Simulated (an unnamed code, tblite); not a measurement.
Series BH2X: vertical triplet (eV) at several levels, gas phase, relaxed structures; the unnamed code, xTB through tblite. xTB has no spin-polarisation term. A dash marks a value that wasn't run or was left out as unsound. The structures are stationary points that may keep the symmetry of their start. Remarks come from the PBE and PBE0 runs and from stability tests at other levels; not every state was tested. HOMO above LUMO (over both spins in singlets and doublets, within one spin in higher multiplets; at PBE or PBE0), or a gap under 0.15 eV within one spin, warns that the state may not be the lowest or that an electron is smeared out.

```json
{"species": "BH2(OMe) (CH5BO)", "state": "singlet", "geometry": "PBE0-D4/def2-TZVP", "GFN1-xTB": "6.43", "GFN2-xTB": "6.17", "PBE-D4/def2-TZVP": "5.43", "r2SCAN-D4/def2-TZVP": "5.52", "PBE0-D4/def2-TZVP": "5.75", "remarks": "–"}
{"species": "BH2(CH2SiH3) (CH7BSi)", "state": "singlet", "geometry": "PBE0-D4/def2-TZVP", "GFN1-xTB": "4.97", "GFN2-xTB": "4.82", "PBE-D4/def2-TZVP": "4.94", "r2SCAN-D4/def2-TZVP": "5.04", "PBE0-D4/def2-TZVP": "5.27", "remarks": "gap within one spin near zero at PBE or PBE0 (triplet)"}
{"species": "BH2(OEt) (C2H7BO)", "state": "singlet", "geometry": "r2SCAN-D4/def2-SVP", "GFN1-xTB": "6.37", "GFN2-xTB": "6.13", "PBE-D4/def2-TZVP": "5.37", "r2SCAN-D4/def2-TZVP": "5.46", "PBE0-D4/def2-TZVP": "5.69", "remarks": "–"}
{"species": "BH2(NMe2) (C2H8BN)", "state": "singlet", "geometry": "PBE-D4/def2-SVP", "GFN1-xTB": "6.03", "GFN2-xTB": "6.05", "PBE-D4/def2-TZVP": "5.09", "r2SCAN-D4/def2-TZVP": "4.93", "PBE0-D4/def2-TZVP": "5.10", "remarks": "gap within one spin near zero at PBE or PBE0 (triplet)"}
{"species": "BH2(iPr) (C3H9B)", "state": "singlet", "geometry": "r2SCAN-D4/def2-SVP", "GFN1-xTB": "5.17", "GFN2-xTB": "5.00", "PBE-D4/def2-TZVP": "–", "r2SCAN-D4/def2-TZVP": "4.68", "PBE0-D4/def2-TZVP": "4.91", "remarks": "gap within one spin near zero at PBE or PBE0 (triplet), HOMO above LUMO (triplet)"}
{"species": "BH2(nPr) (C3H9B)", "state": "singlet", "geometry": "PBE-D4/def2-SVP", "GFN1-xTB": "4.92", "GFN2-xTB": "4.72", "PBE-D4/def2-TZVP": "4.64", "r2SCAN-D4/def2-TZVP": "4.71", "PBE0-D4/def2-TZVP": "4.97", "remarks": "gap within one spin near zero at PBE or PBE0 (triplet)"}
```

(1) Estimate the rows for BH2(vinyl) (C2H5B) (singlet, r2SCAN-D4/def2-TZVP geometry); BH2Et (C2H7B) (singlet, PBE-D4/def2-TZVP geometry).

(1) 
```csv
species,state,geometry,GFN1-xTB,GFN2-xTB,PBE-D4/def2-TZVP,r2SCAN-D4/def2-TZVP,PBE0-D4/def2-TZVP,remarks
BH2(vinyl) (C2H5B),singlet,r2SCAN-D4/def2-TZVP,3.92,3.69,3.65,3.38,3.50,–
BH2Et (C2H7B),singlet,PBE-D4/def2-TZVP,5.01,4.81,–,4.87,5.11,"gap within one spin near zero at PBE or PBE0 (triplet), HOMO above LUMO (triplet)"
```

Over the 6 species that have every level, the mean is 5.44 at GFN1-xTB, 5.26 at GFN2-xTB, 4.85 at PBE-D4/def2-TZVP, 4.84 at r2SCAN-D4/def2-TZVP, 5.04 at PBE0-D4/def2-TZVP.

Run times (wall time, on various AMD EPYC, Arm Neoverse and Intel Xeon processors): PBE0-D4/def2-TZVP relaxation in the unnamed code (2 runs, 8 to 10 atoms), 2.8 to 2.9 s each on 4 threads; PBE0-D4/def2-TZVP single point in the unnamed code (24 runs, 8 to 13 atoms), 0.7 to 7 s each on 2 to 4 threads; PBE-D4/def2-TZVP relaxation in the unnamed code (10 atoms), 3.7 s on 4 threads; r2SCAN-D4/def2-TZVP relaxation in the unnamed code (8 atoms), 3.8 s on 4 threads; r2SCAN-D4/def2-SVP relaxation in the unnamed code (2 runs, 11 to 13 atoms), 12 to 24 s each on 2 to 4 threads. Each time covers all that its run computed. The hosts were shared, so the times are rough. The unnamed code was a development build.
